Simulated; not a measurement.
The numbers below are computed, except where a source is named.
All-electron atom: Re36+ in [Kr] 4d3.

Level of theory: non-relativistic Kohn-Sham, SOGGA, spin-polarised, spherical densities, point nucleus; open shells are filled with parallel spins first (spin-orbit coupling, left out, can overturn this in heavy ions); relativity is left out, which matters for an element this heavy (a radial shooting solver on a logarithmic mesh with Libxc functionals).

Energy parts (eV):
| part | energy |
|---|---|
| total | -408991.80 |
| kinetic | 408932.54 |
| electron-nucleus | -909422.58 |
| Hartree | 98254.89 |
| exchange-correlation | -6756.65 |

Orbitals (lengths in bohr, moments of r in powers of bohr; r(90%) holds 90 % of the orbital's charge):
| orbital | occ. | eigenvalue (eV) | <r> | <r^4> | r(90%) |
|---|---|---|---|---|---|
| 1s up | 1 | -67059.93 | 0.02020 | 7.495e-07 | 0.0359 |
| 1s down | 1 | -67059.82 | 0.02020 | 7.495e-07 | 0.0359 |
| 2s up | 1 | -12331.74 | 0.08525 | 0.0001216 | 0.131 |
| 2s down | 1 | -12328.12 | 0.08525 | 0.0001216 | 0.131 |
| 2p up | 3 | -11891.51 | 0.07210 | 0.00007645 | 0.116 |
| 2p down | 3 | -11888.69 | 0.07209 | 0.00007643 | 0.116 |
| 3s up | 1 | -3958.491 | 0.2139 | 0.003998 | 0.311 |
| 3s down | 1 | -3956.238 | 0.2138 | 0.003984 | 0.311 |
| 3p up | 3 | -3757.731 | 0.2039 | 0.003536 | 0.303 |
| 3p down | 3 | -3755.515 | 0.2038 | 0.003523 | 0.302 |
| 3d up | 5 | -3387.733 | 0.1783 | 0.002351 | 0.275 |
| 3d down | 5 | -3384.806 | 0.1783 | 0.002345 | 0.275 |
| 4s up | 1 | -1793.779 | 0.4300 | 0.05934 | 0.606 |
| 4s down | 1 | -1785.418 | 0.4304 | 0.05961 | 0.607 |
| 4p up | 3 | -1706.222 | 0.4274 | 0.05959 | 0.608 |
| 4p down | 3 | -1697.837 | 0.4278 | 0.05989 | 0.609 |
| 4d up | 3 | -1550.385 | 0.4170 | 0.05732 | 0.606 |
| 4d down | 0 | -1541.898 | 0.4174 | 0.05765 | 0.607 |
| 5s up | 0 | -1016.835 | 0.7373 | 0.4890 | 1.02 |
| 5s down | 0 | -1013.327 | 0.7388 | 0.4930 | 1.02 |
| 5p up | 0 | -975.0669 | 0.7432 | 0.5129 | 1.03 |
| 5p down | 0 | -971.6173 | 0.7448 | 0.5173 | 1.04 |

The highest occupied level is 4d up at -1550.4 eV. Spin moment in Bohr magnetons: 3. The density falls to 0.001 e/bohr^3 at r = 1.11 bohr. The electron density at the nucleus is 3.024e+05 e/bohr^3. Virial ratio -V/T = 2.00014. For comparison, the ionisation energy in NIST's Atomic Spectra Database is 1583 eV (theoretical). In exact Kohn-Sham theory the highest level is minus the ionisation energy, but local and semilocal functionals leave it too shallow, through self-interaction and a potential that decays too fast; potentials with the right tail come closer. Summed over all electrons, <r^2> = 3.066 bohr^2, which gives a Langevin (diamagnetic) susceptibility term of -2.43 x 10^-6 cm^3/mol.

Time and hardware: the calculation behind this needed 0.21 s on one thread (processor not recorded).
